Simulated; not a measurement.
CH₃BO₃, SMILES `O=CB(O)O`, relaxed with RKS PBE-D4/def2-SVP from a rough embedded geometry. The force threshold is 0.03 eV/Å; the program also tests the step.

Charge 0, multiplicity 1.

Start:

```xyz
8

O     1.065    1.221   -1.371
C     0.561    0.149   -1.083
B    -0.200   -0.019    0.290
O    -0.656   -1.404    0.656
O    -0.329    1.091    1.208
H     0.667   -0.708   -1.767
H     0.062   -1.805    1.141
H    -1.169    1.474    0.926
```

```tsv
step	energy (eV)	largest force (eV/Å)	largest move (Å)
1	-7889.3208	2.982	0.000
2	-7889.6784	2.028	0.178
3	-7889.8432	2.500	0.195
4	-7890.1161	3.384	0.197
5	-7890.5807	1.797	0.200
6	-7890.8674	0.558	0.199
7	-7890.9897	0.461	0.199
8	-7891.0087	0.320	0.083
9	-7891.0133	0.423	0.133
10	-7891.0210	0.047	0.053
11	-7891.0213	0.036	0.015
12	-7891.0214	0.009	0.008
```

End:

```xyz
8

O     0.499    1.434   -1.334
C     0.478    0.228   -1.096
B    -0.129   -0.246    0.324
O    -0.182   -1.565    0.656
O    -0.567    0.758    1.132
H     0.878   -0.504   -1.863
H    -0.571   -1.702    1.541
H    -0.406    1.597    0.640
```

Hardware: 2 threads of an Intel Xeon 6975P-C on a shared host. Wall time 8.5 s, peak host memory 0.15 GiB.
